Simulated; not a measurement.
The numbers below are computed, except where a source is named.
Species: No69+. Configuration: [Ar] 3d10 4s2 4p3. Level of theory: Dirac Kohn-Sham, exchange-only PBE, spin-unpolarised, spherical densities, finite nucleus; open shells fill j = l - 1/2 first; Fermi nuclear charge, rms radius 5.9 fm (estimated from 0.836 A^(1/3) + 0.57 fm) (a radial shooting solver on a logarithmic mesh with Libxc functionals).

Radial electron density D(r) = 4 pi r^2 rho(r):

| r (bohr) | D(r) (e/bohr) |
|---|---|
| 0.001267 | 53.74 |
| 0.001611 | 69.29 |
| 0.002031 | 86.90 |
| 0.002582 | 107.2 |
| 0.003256 | 127.5 |
| 0.00414 | 147.1 |
| 0.005263 | 162.1 |
| 0.006637 | 169.1 |
| 0.008437 | 167.1 |
| 0.01064 | 157.8 |
| 0.01353 | 147.2 |
| 0.01706 | 145.5 |
| 0.02169 | 159.4 |
| 0.02735 | 182.5 |
| 0.03477 | 197.0 |
| 0.0442 | 184.8 |
| 0.05574 | 158.6 |
| 0.07085 | 151.7 |
| 0.08936 | 171.4 |
| 0.1136 | 171.7 |
| 0.1433 | 124.0 |
| 0.1821 | 68.46 |
| 0.2297 | 42.66 |
| 0.292 | 24.39 |
| 0.3712 | 7.467 |
| 0.4681 | 0.9963 |
| 0.595 | 0.04084 |
| 0.7504 | 0.0005051 |

D(r) has 3 maxima, at r = 0.00713, 0.0353, 0.102 bohr, and minima at 0.0157, 0.0659 bohr, inside which lie 2.17, 10.80 electrons.

The calculation behind this needed 0.1 s of wall time on one thread (processor not recorded).
